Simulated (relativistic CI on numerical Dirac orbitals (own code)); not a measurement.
# Sensitivity of the levels of Bh LXXIX to α and to the nuclear radius

Method of calculation: Dirac-Coulomb-Breit CI, orbitals from a KLI potential per configuration, derivatives by finite differences, unscaled Slater integrals, QED left out (own radial code, finite nucleus).

Configurations in the expansion (outside the closed core [Ar] 3d10): 4s, 4p, 4d, 4f, 5s, 5p, 5d, 5f. Levels of other configurations are missing.

With x = (α/α₀)² − 1 an excitation energy changes as ω = ω₀ + qx; K = 2q/ω₀ is the relative enhancement. Terms are leading LS components, so labels can repeat. The field-shift factor is F = δν/δ⟨r²⟩ for the transition from the lowest level.

Lowest level 4s ²S1/2.

| Level | ω₀ (cm⁻¹) | q (cm⁻¹) | K | F (GHz/fm²) |
| --- | --- | --- | --- | --- |
| 4p ²P°1/2 | 1603616 | 450400 | 0.562 | -57200 |
| 4p ²P°3/2 | 7648352 | 1.029e+07 | 2.69 | -70600 |
| 4d ²D3/2 | 9812716 | 1.051e+07 | 2.14 | -70400 |
| 4d ²D5/2 | 10944773 | 1.173e+07 | 2.14 | -70200 |
| 4f ²F°5/2 | 13142933 | 1.168e+07 | 1.78 | -69700 |
| 4f ²F°7/2 | 13502565 | 1.203e+07 | 1.78 | -69600 |
| 5s ²S1/2 | 23007516 | 6.277e+06 | 0.546 | -36700 |
| 5p ²P°1/2 | 23792251 | 6.459e+06 | 0.543 | -63300 |
| 5p ²P°3/2 | 26679301 | 1.106e+07 | 0.829 | -69800 |
| 5d ²D3/2 | 27730453 | 1.117e+07 | 0.805 | -69700 |
| 5d ²D5/2 | 28290415 | 1.177e+07 | 0.832 | -69600 |
| 5f ²F°5/2 | 29280392 | 1.174e+07 | 0.802 | -69300 |
| 5f ²F°7/2 | 29478562 | 1.194e+07 | 0.81 | -69300 |

At this charge energies of transitions that change n are usually good to better than 1 %, and those within a shell (Δn = 0) to a few per cent.
